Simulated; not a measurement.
Computed with an electronic-structure code on PBE0-D4/def2-TZVP structures; ΔE is electronic, products minus reactants. CBS: MP2 limit from def2 TZ/QZ plus the TZ coupled-cluster correction, frozen cores. This one scheme is used for every species. DFT in def2-TZVPP. For Se outer-core shells are correlated without core-valence functions, which leaves a few kJ/mol of doubt a bond. Scalar relativity is left out up to krypton. Each species was taken in one conformer, which may not be the lowest.

Reaction (ligand exchange at the Al–Se bond): `[AlH2][SeH]` + `OC=S` → `[AlH2][O]C=S` + H₂Se

CCSD(T)/CBS gives -9.4 kJ/mol.

Problem. Another level gave -5.4 kJ/mol. Which?
A. r2SCAN0/def2-TZVPP
B. ωB97X-V/def2-TZVPP
C. CAM-B3LYP-D4/def2-TZVPP
D. PBE0/def2-TZVPP

Solution. A. r2SCAN0 -5.4, CAM-B3LYP-D4 -19.9, PBE0 0.1, ωB97X-V -11.7 kJ/mol.

Largest T1 diagnostic among the species: 0.018.

Leaving LDA and LC-ωPBE aside and taking each functional with its dispersion term where it has one, the values, not all of them listed here, spread over 20.3 kJ/mol, from CAM-B3LYP-D4 to PBE-D4. At CCSD(T), def2-SVP lies −6.7 kJ/mol from the extrapolated value and def2-TZVPP −3.2 kJ/mol.

CCSD(T)/CBS has its own doubt, a few kJ/mol and more with outer-core shells, so smaller differences from it don't rank the levels.

Wall-clock times of runs on species here (3 to 7 atoms): CCSD(T)/def2-SVP single point (4 runs), 0.51 to 0.85 s each; PBE0-D4/def2-TZVP vibrational analysis (4 runs), 4.5 to 34 s each. They ran on 2 threads of various AMD EPYC and Intel Xeon processors (where recorded). Some hosts were shared with other jobs. The program was a development build.
